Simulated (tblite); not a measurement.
Compound: C5H7N2Si (doublet state).
Numbering: `[CH:1]#[C:2][SiH2:3][C@@H:4]([CH:5]=[N:6])[N:7]=[CH2:8]` (hydrogens: H9 on C1; H10, H11 on Si3; H12 on C4; H13 on C5; H14, H15 on C8)
Bond orders are those of one Lewis drawing.

Computed with GFN2-xTB (tblite), gas phase: L-BFGS steps from a force-field or distance-geometry start until the largest atomic force falls under 0.01 eV/Å.

Step 17: E = -588.4401 eV
```
atom  x, y, z in Å  |  force x, y, z in eV/Å
C1      3.2683    0.9458    1.1191   -0.006  -0.027   0.029
C2      2.3830    0.8571    0.3101   -0.038  -0.080   0.015
Si3     1.0879    0.7001   -0.9958   -0.073   0.012  -0.049
C4     -0.6173    0.1889   -0.2266   -0.062   0.047  -0.005
C5     -1.5831    0.1972   -1.4388   -0.082  -0.200   0.075
N6     -1.6664   -0.6579   -2.2968   -0.086   0.129   0.080
N7     -0.5695   -1.0154    0.5032    0.018  -0.034  -0.069
C8     -1.5362   -1.7993    0.6513    0.042   0.215   0.144
H9      4.0342    1.0142    1.8380   -0.009   0.026  -0.002
H10     1.4510   -0.2599   -2.0314    0.022  -0.039   0.045
H11     0.8178    2.0442   -1.5300    0.066   0.021  -0.039
H12    -0.9417    0.9883    0.4471    0.081  -0.022   0.153
H13    -2.1898    1.1106   -1.3968    0.005   0.023  -0.132
H14    -2.5478   -1.6057    0.2882    0.034  -0.110  -0.219
H15    -1.3948   -2.7001    1.2317    0.088   0.039  -0.025
```

Step 18: E = -588.4476 eV
```
atom  x, y, z in Å  |  force x, y, z in eV/Å
C1      3.2662    0.9427    1.1203   -0.002  -0.019   0.031
C2      2.3786    0.8489    0.3133   -0.025  -0.063   0.006
Si3     1.0847    0.6996   -1.0004    0.054   0.031   0.008
C4     -0.6164    0.1951   -0.2305   -0.147  -0.019   0.040
C5     -1.5873    0.2057   -1.4384   -0.041  -0.378  -0.014
N6     -1.6723   -0.6578   -2.2905   -0.085   0.222   0.149
N7     -0.5686   -1.0105    0.4968   -0.044  -0.131  -0.005
C8     -1.5325   -1.7980    0.6506    0.063   0.227   0.103
H9      4.0355    1.0177    1.8388   -0.085   0.009  -0.066
H10     1.4546   -0.2664   -2.0293    0.005  -0.018   0.049
H11     0.8208    2.0467   -1.5318    0.071   0.005  -0.043
H12    -0.9395    0.9818    0.4580    0.080   0.038   0.098
H13    -2.1932    1.1152   -1.4036   -0.033   0.107  -0.109
H14    -2.5452   -1.6188    0.2780    0.088  -0.093  -0.191
H15    -1.3899   -2.6939    1.2412    0.099   0.081  -0.058
```

**Question.** Estimate the geometry and energy of step 19. (The exact step hangs on the optimiser's Hessian estimate; all steps are aligned on step 18, rigid shifts and turns removed.)

**Answer.** E = -588.4563 eV, largest force 0.398 eV/Å
```
atom  x, y, z in Å  |  force x, y, z in eV/Å
C1      3.2633    0.9387    1.1219   -0.015  -0.011   0.015
C2      2.3734    0.8381    0.3170   -0.011  -0.038  -0.003
Si3     1.0815    0.6995   -1.0054    0.154   0.040   0.071
C4     -0.6180    0.2019   -0.2341   -0.180  -0.079   0.080
C5     -1.5938    0.2115   -1.4355   -0.023  -0.391  -0.072
N6     -1.6813   -0.6561   -2.2843   -0.088   0.226   0.164
N7     -0.5668   -1.0058    0.4895   -0.090  -0.163   0.083
C8     -1.5289   -1.7934    0.6531    0.064   0.144   0.016
H9      4.0357    1.0220    1.8389   -0.142  -0.010  -0.111
H10     1.4590   -0.2741   -2.0259   -0.015   0.005   0.053
H11     0.8258    2.0498   -1.5348    0.076  -0.016  -0.044
H12    -0.9353    0.9752    0.4726    0.068   0.090   0.023
H13    -2.1967    1.1220   -1.4136   -0.041   0.140  -0.069
H14    -2.5407   -1.6359    0.2622    0.149  -0.055  -0.131
H15    -1.3816   -2.6854    1.2509    0.094   0.119  -0.076
```

The energy changes by -0.0087 eV. The first-order estimate −F·Δx gives -0.0119 eV and the mean of the old and new forces, exact on a quadratic surface, -0.0087 eV. The step makes an angle of 67° with the force vector and moves no atom by more than 0.024 Å.

What follows is the cost of the whole relaxation. Hardware: an Arm Neoverse V1 with one thread, no GPU (shared host). Cost: 0.58 s of wall time.
